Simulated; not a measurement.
Cost and result for the atomization energy of CH5FGeO (`FC[O][GeH3]`) (9 atoms, 8 bonds).

```xyz
9

F     1.240   -0.765   -1.280
C     0.023   -0.102   -1.365
O    -0.107    0.805   -0.357
Ge   -0.094    0.228    1.347
H     0.010    0.430   -2.320
H    -0.747   -0.886   -1.337
H     1.354    0.033    1.810
H    -0.795    1.351    2.115
H    -0.882   -1.094    1.386
```

The species carries charge 0 and has multiplicity 1. Correlated methods include outer-core shells of Ge, which these sets cover unevenly. Scalar relativity is left out up to krypton. All single points use the PBE0-D4/def2-TZVP geometry. It is one conformer, not always the lowest. Program: an electronic-structure code. All runs use 4 threads of an AMD EPYC 7B13 on a shared host. Times are those of one run each, without the atoms' runs, and a repeat can differ threefold. Electronic energies, without spin–orbit coupling; frozen cores. CCSD(T)/CBS adds CCSD(T) − MP2 in def2-TZVPP to the MP2 limit, and its time is that of the two runs behind it. T1 = 0.012. With those shells the extrapolation isn't a true limit.

CCSD(T)/CBS is a level of theory with its own doubt, some kJ/mol a heavy atom from the limit and from the frozen cores, so smaller differences don't rank the functionals.

```tsv
level	functions	wall time	atomization (kcal/mol)	difference from CCSD(T)/CBS	per bond
PBE-D4/def2-TZVPP (with forces)	211	1.6 s	728.0	7.7	1.0
BHLYP-D4/def2-TZVPP	211	2.1 s	690.3	-30.0	-3.8
CAM-B3LYP-D4/def2-TZVPP	211	2.1 s	721.4	1.1	0.1
PBE0-D4/def2-TZVPP	211	2.2 s	711.9	-8.4	-1.1
r2SCAN-D4/def2-TZVPP (with forces)	211	2.9 s	719.2	-1.1	-0.1
B2PLYP/def2-TZVPP	211	3.2 s	709.3	-11.0	-1.4
PBE-QIDH/def2-TZVPP	211	3.3 s	709.5	-10.8	-1.3
ωB97X-V/def2-TZVPP	211	4.2 s	721.7	1.4	0.2
CCSD(T)/def2-SVP	99	4.3 s	678.0	-42.3	-5.3
ωB97M-V/def2-TZVPP (with forces)	211	6 s	716.7	-3.6	-0.4
MP2/def2-QZVPP	410	13 s	723.7	3.4	0.4
CCSD(T)/def2-TZVPP	211	71 s	704.0	-16.3	-2.0
CCSD(T)/CBS(def2)	–	83 s	720.3	0.0	0.0
```

From r2SCAN to r2SCAN0 (25 % exact exchange), in def2-TZVPP and without D4, the atomization energy moves by −15.2 kcal/mol: exact exchange takes away binding that semilocal exchange gives to molecules. At CCSD(T), def2-SVP lies −42.3 kcal/mol from the extrapolated value and def2-TZVPP −16.4 kcal/mol: correlation converges slowly with the basis, and small sets miss more of it in the bonded molecule than in its fragments. The D4 term adds +5.4 kcal/mol with B3LYP and +2.8 kcal/mol with PBE0; it sums over pairs of atoms, weighted by their polarisabilities, and B3LYP, whose exchange is more repulsive, gets the larger term.

B3LYP here is the variant with VWN-RPA as its local correlation; programs differ in this.

For some Ge, Se and Sn compounds the MP2-based and the directly extrapolated limit differ by 10 to 25 kJ/mol.
